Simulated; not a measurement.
Ac IV, configuration [Rn] (the NIST ground configuration). Method: scalar-relativistic Kohn-Sham, r2SCAN, spin-unpolarised, spherical densities, finite nucleus; meta-GGA in the generalised Kohn-Sham scheme; Fermi nuclear charge, rms radius 5.6697 fm; computed with a radial shooting solver on a logarithmic mesh with Libxc functionals.

Normalised radial functions P(r) = r R(r), r in bohr:

r              5s       6s       6p
0.001584   0.1724   0.0764   0.0038
0.00213    0.2029   0.0899   0.0061
0.002864   0.2330   0.1032   0.0098
0.00382    0.2577   0.1142   0.0154
0.005136   0.2715   0.1203   0.0242
0.006905   0.2633   0.1166   0.0374
0.009284   0.2200   0.0974   0.0563
0.01248    0.1288   0.0569   0.0816
0.01665   -0.0107  -0.0049   0.1110
0.02238   -0.1906  -0.0847   0.1401
0.03009   -0.3548  -0.1572   0.1545
0.04046   -0.4076  -0.1802   0.1326
0.05439   -0.2476  -0.1084   0.0542
0.07313    0.1307   0.0599  -0.0753
0.09754    0.5069   0.2253  -0.1917
0.1311     0.5173   0.2242  -0.1914
0.1763    -0.0491  -0.0337  -0.0038
0.237     -0.7334  -0.3280   0.2461
0.3187    -0.6649  -0.2557   0.2677
0.4285     0.3280   0.2183  -0.0596
0.5715     1.2756   0.5306  -0.4138
0.7684     1.3528   0.2005  -0.3557
1.033      0.7513  -0.5274   0.1748
1.389      0.2294  -0.9469   0.7193
1.867      0.0369  -0.7901   0.8481
2.511      0.0027  -0.3841   0.5785
3.348      0.0001  -0.1107   0.2436
4.502      0.0000  -0.0150   0.0557
6.053      0.0000  -0.0008   0.0061

5s: eigenvalue -288.66 eV, 4 radial nodes at r = 0.0163, 0.0668, 0.173, 0.395 bohr, <r> = 0.716 bohr, 90 % of the charge inside 1.01 bohr. 6s: eigenvalue -62.997 eV, 5 radial nodes at r = 0.0163, 0.0666, 0.171, 0.379, 0.837 bohr, <r> = 1.60 bohr, 90 % of the charge inside 2.27 bohr. 6p: eigenvalue -41.723 eV, 4 radial nodes at r = 0.0622, 0.177, 0.411, 0.951 bohr, <r> = 1.92 bohr, 90 % of the charge inside 2.74 bohr.

Cost: the calculation behind this took 0.12 s (wall time) on one thread (processor not recorded).
